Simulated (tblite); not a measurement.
Species: C7H9O (doublet state).
Z-matrix (Å and degrees, GFN2-xTB geometry), rows numbered from 1:
```
C 
C   1  1.3630
C   2  1.4137  1  130.83
C   3  1.3931  2  106.56  1   179.88
C   4  1.3779  3  107.08  2    -0.09
C   5  1.4864  4  131.07  3   177.87
C   6  1.5332  5  111.18  4   -94.36
O   5  1.3521  4  110.31  3     0.15
H   1  1.0718  2  120.10  3    -0.01
H   1  1.0727  2  121.00  3   179.92
H   3  1.0703  2  125.46  1    -0.12
H   4  1.0719  3  127.23  2  -179.85
H   6  1.0912  5  108.99  4    26.61
H   6  1.0920  5  108.95  4   145.33
H   7  1.0875  6  110.36  5    60.85
H   7  1.0872  6  110.21  5   -59.11
H   7  1.0871  6  110.15  5  -179.07
```

Computed values, GFN2-xTB/tblite, gas phase, harmonic and unscaled. The method is semi-empirical: single wavenumbers can be off by several per cent or more. One conformer, not necessarily the lowest. Open shells enter through the occupations alone, without spin polarisation, and single modes of such species can be off by tens of per cent.

Harmonic wavenumbers (cm⁻¹): 29.2, 118.7, 190.8, 232.6, 272.4, 361.1, 384.9, 543.0, 596.1, 628.4, 643.9, 711.4, 714.4, 749.0, 813.4, 839.2, 919.7, 942.9, 963.5, 1028.8, 1047.0, 1059.8, 1072.2, 1170.7, 1225.9, 1270.6, 1294.0, 1318.8, 1380.2, 1386.5, 1403.8, 1457.8, 1495.0, 1498.5, 1516.9, 1542.7, 2980.6, 2990.1, 3039.1, 3040.5, 3045.5, 3144.3, 3168.8, 3186.1, 3189.0.

A = 4795, B = 1403, C = 1184 MHz; mass 109.065 u (most abundant isotopes); point group C1, symmetry number 1; spin multiplicity 2.

Problem. Zero-point energy?

Solution. Half the sum of the wavenumbers: 30304 cm⁻¹ = 362.51 kJ/mol.

Problem. Entropy at 500 K, 1 bar (ideal gas, RRHO, classical rotation)?

Solution. Translation 178.12, rotation 123.98, vibration 157.50, spin (R ln 2) 5.76: S = 465.4 J/(mol K).

Problem. And Cp and H(500 K) − H(0)?

Solution. Cp = 207.91 J/(mol K), of which vibrations give 174.66 (their classical limit is 45 R = 374.2); H(500 K) − H(0) = 58.68 kJ/mol without the zero-point energy, 42.05 from vibrations.

Problem. What must be added to the electronic energy to get the Gibbs energy at 500 K and 1 bar?

Solution. ZPE + [H(500 K) − H(0)] − T·S = 362.51 + 58.68 − 232.69 = 188.50 kJ/mol.

Problem. How do the functions run with temperature in this model?

Solution. 
```
 T (K)  S (J/(mol K))  Cp (J/(mol K))  H − H(0) (kJ/mol)  G − H(0) (kJ/mol)  ln q(vib)
   150          307.5            77.6               8.16             -37.97       2.23
   250          355.6           114.9              17.72             -71.17       3.99
298.15          377.5           134.6              23.73             -88.82       4.87
   400          422.7           174.5              39.50            -129.59       6.83
   600          505.8           235.2              80.88            -222.59      10.86
   900          612.9           291.7             160.67            -390.89      16.86
```

q(vib) and H(0) count from the zero-point level.

Problem. Blend soft modes into free rotors: weight 1/[1 + (100 cm⁻¹/ν̃)⁴] for the oscillator and the rest for a rotor with moment μB/(μ + B), μ = h/(8π²ν), B = 10⁻⁴⁴ kg m². What vibrational entropy results?

Solution. 146.39 J/(mol K) in place of 157.50, which changes −T·S at 500 K by +5.56 kJ/mol.

Problem. Which modes carry the vibrational entropy at 500 K?

Solution. 29.2 cm⁻¹: 28.91; 118.7 cm⁻¹: 17.29; 190.8 cm⁻¹: 13.40; 232.6 cm⁻¹: 11.81; 272.4 cm⁻¹: 10.55; 361.1 cm⁻¹: 8.36 J/(mol K); the other 39 give 67.19 together.

Hindered rotation and anharmonicity are outside this model. Other conformers, if any are populated, would add a mixing term that is left out. The structure is chiral; the term R ln 2 for an equal mix with its mirror image is left out.

Hardware: Arm Neoverse V2, one thread (shared host). Cost: 0.39 s of wall time. The figure is for the frequency step alone.
